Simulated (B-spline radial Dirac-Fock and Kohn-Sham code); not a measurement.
# L1 emission of Ac³⁺

System: actinium as Ac³⁺, [Xe] 4f14 5d10 6s2 6p6, inside a Watson sphere of charge -3 and radius 2 Å (a model of the Madelung potential; inside it an electron's potential energy is raised by 21.6 eV).

Input file task.json (cfg lists n, l and occupation; rrms is the nuclear radius in fm):

```json
{"items": [{
  "Z": 89,
  "q": 3,
  "cfg": [[1, 0, 2], [2, 0, 2], [2, 1, 6], [3, 0, 2], [3, 1, 6], [3, 2, 10], [4, 0, 2], [4, 1, 6], [4, 2, 10], [4, 3, 14], [5, 0, 2], [5, 1, 6], [5, 2, 10], [6, 0, 2], [6, 1, 6]],
  "A": 227,
  "rrms": 5.6697,
  "watson": [-3, 2.0],
  "do": ["binding", "quiet", "decay"],
  "holes": ["K", "L1", "L2", "L3", "M1", "M2", "M3", "M4", "M5", "N1", "N2", "N3", "N4", "N5", "N6", "N7"]
}]}
```

Command: `python xray_run.py task.json out`

Calculated with a radial finite-basis atomic code, using independent-particle radiative and Coulomb Auger rates from relativistic LDA hole-state orbitals, with Dirac-Fock energies.

```
 line  multipole  energy (eV)  width (meV)  share (%)
L1-L2         E1        770.2        0.274     0.0132
L1-L3         E1       3982.0         95.6       4.61
L1-M2         E1      15189.6          713       34.4
L1-M3         E1      15929.7          673       32.5
L1-M4         E2      16480.7         30.8       1.49
L1-M5         E2      16631.2         46.0       2.22
L1-N2         E1      18731.2          190       9.14
L1-N3         E1      18922.4          202       9.71
L1-N4         E2      19171.6         4.97      0.239
L1-N5         E2      19207.0         7.96      0.383
L1-O2         E1      19634.3         44.4       2.14
L1-O3         E1      19676.8         47.7       2.30
L1-O4         E2      19768.3        0.849     0.0409
L1-O5         E2      19774.6         1.37     0.0662
L1-P2         E1      19831.8         8.20      0.395
L1-P3         E1      19839.2         8.68      0.418
```

The listed lines hold 100.0 % of the radiative rate. The radiative width is 2.07 eV in the length form and 2.09 eV in the velocity form; the two differ because the transition energies are not eigenvalue differences of the potential that gave the orbitals.
